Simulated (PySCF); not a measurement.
Os(Cp)2 (C10H10Os), SMILES [Os+2].c1ccc[cH-]1.c1[cH-]ccc1 (of its parts, which are bonded in the computed structure), neutral, multiplicity 1.

Coordinates come from a PBE0-D3(BJ)/def2-SVP optimisation. The multiplicity is an assumed one; no other spin state was optimised. The isomer is the one that the SMILES or the coordinates give; other isomers of the formula were not compared. The def2 effective core potentials stand for the cores of Os; spin–orbit coupling is left out.

Computed with PBE/def2-SVP in PySCF.

Symmetry labels are those of the subgroup C2v that the program uses (full group D5h).

Computed valence orbital energies around the gap with their symmetry:
| orbital | symmetry | energy (eV) |
|---|---|---|
| HOMO−7 | B2 | -8.92 |
| HOMO−6 | A2 | -7.37 |
| HOMO−5 | B2 | -7.37 |
| HOMO−4 | B1 | -6.00 |
| HOMO−3 | A1 | -6.00 |
| HOMO−2 | A1 | -4.73 |
| HOMO−1 | B1 | -4.73 |
| HOMO | A1 | -4.62 |
| LUMO | A2 | -0.03 |
| LUMO+1 | B2 | -0.03 |
| LUMO+2 | B2 | 0.27 |
| LUMO+3 | A2 | 0.27 |
